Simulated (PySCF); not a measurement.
**Building multiplets from coupling constants**

Structure with atom numbers: `[CH3:1][O:2][C:3](=[O:4])[c:5]1[cH:6][cH:7][cH:8][o:9]1`. Hydrogens are named by the atom that carries them.

Theory: KT2/pcSseg-1 with gauge-including orbitals, J: B3LYP/pcJ-1 (without the spin–dipole term), coordinates at the PBE0-D3(BJ)/def2-SVP level, in PySCF 2.14 (equivalent nuclei averaged, relativity neglected, in vacuum, a single conformation).

Scale: ¹H (σ = 31.18 ppm) and ¹³C (σ = 183.22 ppm) against TMS (reference shieldings calculated alike).

Spectrometer: 600 MHz for ¹H. First-order analysis; couplings under 1 Hz (under 4 Hz in carbon signals) are ignored, and nearly equal couplings are merged; the smaller ones broaden or split the lines further.

Question: What pattern does H(C8) show (¹H)?

Answer: A doublet at δ 7.28: 2.1 Hz to H(C7) (1 × ¹H, 3 bonds away). Lines in Hz from the centre (relative intensity): +1.1 (1), -1.1 (1). The outer lines are 2.1 Hz apart, the sum of the couplings kept, or 0.004 ppm at this field.

Question: What pattern does C1 show in the proton-coupled ¹³C spectrum?

Answer: A quartet at δ 51.1: 152.1 Hz to H(C1) (3 × ¹H, 1 bond away). Lines in Hz from the centre (relative intensity): +228.2 (1), +76.0 (3), -76.0 (3), -228.2 (1). The outer lines are 456.3 Hz apart, the sum of the couplings kept, or 3.024 ppm at this field.

Question: What pattern does C8 show in the proton-coupled ¹³C spectrum?

Answer: A doublet of doublets of doublets at δ 139.2: 212.3 Hz to H(C8) (1 × ¹H, 1 bond away), 11.6 Hz to H(C7) (1 × ¹H, 2 bonds away), 8.7 Hz to H(C6) (1 × ¹H, 3 bonds away). Lines in Hz from the centre (relative intensity): +116.3 (1), +107.6 (1), +104.7 (1), +96.0 (1), -96.0 (1), -104.7 (1), -107.6 (1), -116.3 (1). The outer lines are 232.6 Hz apart, the sum of the couplings kept, or 1.542 ppm at this field.

Question: What pattern does H(C7) show (¹H)?

Answer: A doublet of doublets at δ 6.45: 4.0 Hz to H(C6) (1 × ¹H, 3 bonds away), 2.1 Hz to H(C8) (1 × ¹H, 3 bonds away). Lines in Hz from the centre (relative intensity): +3.0 (1), +0.9 (1), -0.9 (1), -3.0 (1). The outer lines are 6.1 Hz apart, the sum of the couplings kept, or 0.010 ppm at this field.

Unscaled 3J(H,H) at this level run about 10 % above measured values.

Wall time of the runs with 15 atoms in the input: KT2/pcSseg-1 NMR shielding, 36 s; B3LYP/pcJ-1 indirect spin-spin coupling, 56 s. They ran on one thread (processor not recorded). The times give a sense of scale, and aren't a controlled comparison.
